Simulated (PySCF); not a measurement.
17O chemical shifts

[PySCF 2.14.0 with density-fitted response routines: PBE0/pcSseg-1 with gauge-including orbitals; geometry from GFN2-xTB; no solvent; single conformer; one averaged value for each set of equivalent atoms; non-relativistic]

Shieldings were converted by a linear fit to measured shifts: 17O: δ = 266.70 − 0.911σ (rms 10.7 ppm, 155 shifts, 12.2 ppm with the 3 outliers that the fit left out vs liquid water, solution or neat liquid). A few per cent of atoms miss by over 2 rms, more outside the fitted compound classes.

Question: Give the 17O shifts of `C=C(C=O)O[SiH2]N([SiH3])[SiH3]`, `O=C[SiH2]CC(Cl)(Cl)Cl`, `CC[Si](N)(N)O[SiH2]O[SiH3]`, `O=C[C@H]1C[SiH2]N([SiH3])[SiH2]O1`.

Answer: 
```json
{"compound": "[CH2:1]=[C:2]([CH:3]=[O:4])[O:5][SiH2:6][N:7]([SiH3:8])[SiH3:9]", "environment": "O4: aldehyde oxygen", "δ (ppm)": "527.2"}
{"compound": "[CH2:1]=[C:2]([CH:3]=[O:4])[O:5][SiH2:6][N:7]([SiH3:8])[SiH3:9]", "environment": "O5: oxygen bonded to C, Si", "δ (ppm)": "63.7"}
{"compound": "O=C[SiH2]CC(Cl)(Cl)Cl", "environment": "carbonyl oxygen", "δ (ppm)": "817.6"}
{"compound": "[CH3:1][CH2:2][Si:3]([NH2:4])([NH2:5])[O:6][SiH2:7][O:8][SiH3:9]", "environment": "O6: oxygen bonded to 2 Si", "δ (ppm)": "54.0"}
{"compound": "[CH3:1][CH2:2][Si:3]([NH2:4])([NH2:5])[O:6][SiH2:7][O:8][SiH3:9]", "environment": "O8: oxygen bonded to 2 Si", "δ (ppm)": "-2.2"}
{"compound": "[O:1]=[CH:2][C@H:3]1[CH2:4][SiH2:5][N:6]([SiH3:7])[SiH2:8][O:9]1", "environment": "O1: aldehyde oxygen", "δ (ppm)": "571.6"}
{"compound": "[O:1]=[CH:2][C@H:3]1[CH2:4][SiH2:5][N:6]([SiH3:7])[SiH2:8][O:9]1", "environment": "O9: oxygen bonded to C, Si, in a 6-membered ring", "δ (ppm)": "7.8"}
```

Question: Order these by 17O shift, lowest first.
A. O=C[C@H]([SiH3])C(Cl)(Cl)Cl
B. CO[Si@H](CCl)[SiH2][SiH2]Cl
C. C[Si@H](C=O)C(Cl)(Cl)Cl

Answer: B (-31.9 ppm, oxygen bonded to C, Si), A (583.1 ppm, aldehyde oxygen), C (824.5 ppm, carbonyl oxygen).

Time and hardware: 7 timed runs behind this (PBE0/pcSseg-1 NMR shielding; inputs of 13 to 23 atoms) took 31 s to 2.3 min of wall time each (median 82 s), on one thread of Arm Neoverse N1 or Arm Neoverse V2. The hosts were shared with other jobs.
